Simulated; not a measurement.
Values are calculated unless marked as measured or tabulated.
Og I, configuration [Rn] 5f14 6d10 7s2 7p6 (a chosen configuration; the ground configuration is not known). Code: a radial shooting solver on a logarithmic mesh with Libxc functionals. Model: Dirac Kohn-Sham, PBE, spin-unpolarised, spherical densities, point nucleus.

Radial electron density D(r) = 4 pi r^2 rho(r):

```
   r/bohr * D(r) (the largest magnitude, 249, reaches the edge; | marks zero)
 0.001307 |                              *
 0.001785 |                                     *
 0.002458 |                                            *
 0.003386 |                                                 *
 0.004662 |                                                   *
 0.006421 |                                                *
 0.008842 |                                           *
  0.01218 |                                        *
  0.01677 |                                            *
  0.02291 |                                                   *
  0.03155 |                                                   *
  0.04345 |                                             *
  0.05983 |                                               *
   0.0824 |                                                      *
   0.1135 |                                            *
   0.1563 |                                       *
   0.2152 |                                         *
    0.294 |                        *
   0.4049 |                  *
   0.5575 |               *
   0.7678 |        *
    1.057 |    *
    1.456 |  *
    2.005 |*
    2.762 |*
    3.773 *
    5.195 *
    7.155 *
    9.853 *
```

D(r) has 5 maxima, at r = 0.00448, 0.0275, 0.0817, 0.192, 0.442 bohr, and minima at 0.0123, 0.0490, 0.141, 0.377 bohr, inside which lie 2.37, 10.40, 30.21, 63.91 electrons.

Time and hardware: the calculation behind this took 0.23 s of wall time on one thread of Arm Neoverse V2. The host was shared, so the time is rough.
